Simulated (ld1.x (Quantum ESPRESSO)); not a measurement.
Pseudopotential generation for Ra: ultrasoft, LDA (PZ), scalar-relativistic.

```
Element                 : Ra (Z = 88)
Generator               : ld1.x (Quantum ESPRESSO) 7.5
Type                    : ultrasoft
Functional              : LDA (PZ)
Relativity              : scalar-relativistic
Frozen core             : [Xe] 4f14 5d10 6s2
Valence charge          : 8
Reference configuration : 6p6 6d0 7s2 7p0
Partial waves           : 7s (bound): rcut 1.50, rcutus 1.90 bohr; 7s channel at 1.95 Ry: rcut 1.50, rcutus 1.90 bohr; 6p (bound): rcut 3.40, rcutus 3.70 bohr; 7p (bound, empty): rcut 3.40, rcutus 3.70 bohr; 6d (bound, empty): rcut 3.20, rcutus 4.10 bohr; 6d channel at 4.1 Ry: rcut 3.20, rcutus 4.10 bohr
Local potential         : all-electron potential smoothed inside 1.60 bohr (lloc = -1)
Core correction         : a·sin(br)/r model core inside 1.65 bohr
Augmentation charge     : built from norm-conserving waves at rcut, not smoothed further
```

All-electron outer shells of the reference configuration (LDA (PZ), scalar-relativistic, ld1.x):

```tsv
shell	level (eV)	outermost node (bohr)	outermost maximum (bohr)
5d	-69.25	0.46	0.88
6s	-35.18	0.86	1.51
6p	-16.70	0.98	1.84
7s	-3.42	1.99	4.00
6d	-1.44	1.22	3.03
7p	-1.06	2.56	5.74
```

(1) Does the generator finish with these settings?

Results:

(1) No. ld1.x (Quantum ESPRESSO) 7.5 stopped with "chargeps: negative rho": the pseudo-density turned negative during the self-consistent test, most likely because a state had been found with a wrong node count and its wave set to zero before. The 7s radius of 1.50 bohr lies inside the outermost node of the all-electron wave at 1.99 bohr. Before that it printed "Warning: n=1, l=0 expected 0 nodes, found 1".

The calculation behind this lasted 1.2 s of wall time on one thread (processor not recorded).
